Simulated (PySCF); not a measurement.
This PySCF input asks for the NMR shieldings of SMILES S=C=C(CC(=O)O)S[SiH3], C₄H₆O₂S₂Si; the geometry comes from GFN2-xTB.

```python
import basis_set_exchange as bse
import numpy as np
from pyscf import gto, dft
from pyscf.prop import nmr

atoms = """
O     0.864188   -1.214504   -0.392914
C     1.366006   -0.588737    0.504901
O     2.567019   -0.884066    0.999340
C     0.743204    0.596273    1.205161
C    -0.355425    1.190709    0.382357
C    -0.291548    2.206417   -0.425422
S    -0.349683    3.415868   -1.407473
S    -1.972763    0.416601    0.429712
Si   -1.807246   -1.074707   -1.148852
H     2.950408   -1.654030    0.548088
H     0.328251    0.241899    2.153109
H     1.523313    1.327688    1.422486
H    -0.970640   -0.493017   -2.178595
H    -3.203783   -1.149841   -1.569208
H    -1.395715   -2.328564   -0.544601
"""
names = dict.fromkeys(["O", "C", "S", "Si", "H"], "pcSseg-1")
basis = {el: gto.basis.parse(bse.get_basis(n, elements=[el], fmt="nwchem")) for el, n in names.items()}
mol = gto.M(atom=atoms, basis=basis, charge=0, verbose=0)
mf = dft.RKS(mol, xc="PBE0")
mf.grids.level = 2
mf.grids.alignment = dft.numint.BLKSIZE   # the property module wants whole blocks of grid points
mf.conv_tol = 1e-9
mf.kernel()

calc = nmr.RKS(mf)   # GIAO
C = mf.mo_coeff
Co = C[:, mf.mo_occ > 0]
resp = mf.gen_response(singlet=True, hermi=2)
def vind(x):   # induced exchange potential for any number of trial vectors
    d = np.einsum("pi,xij,qj->xpq", C, 2 * x.reshape(-1, C.shape[1], Co.shape[1]), Co, optimize=True)
    return np.einsum("xpq,pi,qj->xij", resp(d - d.transpose(0, 2, 1)), C, Co, optimize=True).ravel()
mo1, _ = nmr.rhf.solve_mo1(calc, with_cphf=vind)
sigma = calc.kernel(mo1)
for i, s in enumerate(sigma):   # ppm
    w = np.linalg.eigvalsh((s + s.T) / 2)
    print("%2d %-2s iso %8.1f  s11 %8.1f  s22 %8.1f  s33 %8.1f" % (i, mol.atom_pure_symbol(i), w.mean(), *w))
```

Problem. What are the results?

Solution. 
```
 0 O  iso    -98.0  s11   -329.2  s22   -223.1  s33    258.4
 1 C  iso      7.8  s11    -92.5  s22     40.4  s33     75.5
 2 O  iso    125.2  s11    -24.1  s22    151.7  s33    247.9
 3 C  iso    147.7  s11    135.7  s22    140.9  s33    166.6
 4 C  iso    105.2  s11     29.2  s22    142.0  s33    144.5
 5 C  iso    -76.1  s11   -184.7  s22    -64.3  s33     20.6
 6 S  iso    161.5  s11   -248.1  s22    152.6  s33    580.0
 7 S  iso    588.6  s11    361.3  s22    605.2  s33    799.3
 8 Si iso    393.8  s11    354.6  s22    385.8  s33    441.0
 9 H  iso     25.4  s11     19.9  s22     22.0  s33     34.2
10 H  iso     28.7  s11     24.2  s22     28.2  s33     33.7
11 H  iso     28.0  s11     22.7  s22     27.8  s33     33.5
12 H  iso     26.7  s11     23.9  s22     25.5  s33     30.8
13 H  iso     27.1  s11     23.0  s22     25.1  s33     33.0
14 H  iso     26.7  s11     23.0  s22     25.5  s33     31.7
```

These numbers come from an equivalent density-fitted implementation of the same equations, which agrees with the script to about 0.01 ppm for H and up to a few tenths of a ppm for heavy atoms, so last digits may differ.

Problem. Turn these shieldings into chemical shifts. Chemical shifts δ = σref − σ; ¹⁷O (336.08 ppm) against H2O; TMS for ¹³C (186.93 ppm), ²⁹Si (349.16 ppm), ¹H (31.72 ppm); CS2 for ³³S (503.73 ppm), all at this level.

Solution. Averaging equivalent atoms: O 0: 434.1; O 2: 210.9; C 5: 263.1; C 1: 179.1; C 4: 81.7; C 3: 39.2; S 6: 342; S 7: -85; Si 8: -44.6; H 9: 6.35; H 12/13/14: 4.88; H 10/11: 3.38 ppm. Unscaled 17O shifts of doubly bonded oxygen tend to come out too high, by tens of ppm or more. Experimental scales use liquid or dissolved standards, which lie at an offset from isolated H2O (liquid H2O: subtract about 36 ppm).

Size and cost of the density-fitted run: 204 basis functions, 41 s wall time on 1 thread of an Arm Neoverse V2, shared host; peak memory 0.92 GiB.
